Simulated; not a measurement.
Numerical settings for neutral seaborgium, [Rn] 5f14 6d4 7s2. All-electron calculation, scalar-relativistic Kohn-Sham, PBEsol, spin-polarised, spherical densities, finite nucleus; open shells are filled with parallel spins first (spin-orbit coupling, left out, can overturn this in heavy ions); Fermi nuclear charge, rms radius 5.97 fm (estimated from 0.836 A^(1/3) + 0.57 fm). Program: a radial shooting solver on a logarithmic mesh with Libxc functionals. The defaults (mesh step 0.008 in ln r, mesh end at 40 bohr or more with all orbitals vanishing there, Anderson mixing 0.5 over 9 steps, residual threshold near 1e-9 with the energy settled to 1e-9 hartree or 1e-11 of itself, here a cap of 74 iterations) give E = -40445.373 hartree and 6d at -4.419 eV in 15 iterations. Run on one thread of a shared host, so times are rough (Arm Neoverse V2): 0.36 s of CPU time, 0.36 s wall, 15 iterations on 2440 mesh points. Changes against that run (0 stands for a change within the tolerance of the run):

setting                    iterations  converged  E (mhartree)  e(6d) (meV)  CPU (s)
mesh step in ln r 0.08              2         no      diverged            -     0.03
mesh step in ln r 0.012            15        yes             0            0     0.25
mesh step in ln r 0.05             15        yes        +0.871      -0.0206     0.07
mesh end (bohr) 8                  15        yes         +3.75         +176     0.34
mesh end (bohr) 12                 15        yes       +0.0254        +2.79     0.35
residual threshold 0.01            10        yes             0        -1.63     0.28
residual threshold 1e-13           23        yes             0            0     0.43
mixing 1                           13        yes             0            0     0.32
linear mixing, mixing 0.5          30        yes             0            0     0.59
linear mixing, mixing 1            74         no     +2.85e+06    +4.43e+03        6
mixing history 20                  20        yes             0            0     0.43
iteration cap 3                     3         no          -947          -80     0.11

Settings that end as converged yet miss the energy by more than 1 mhartree: mesh end (bohr) 8 (+0.00375 hartree). A mesh that ends early acts as a hard wall.
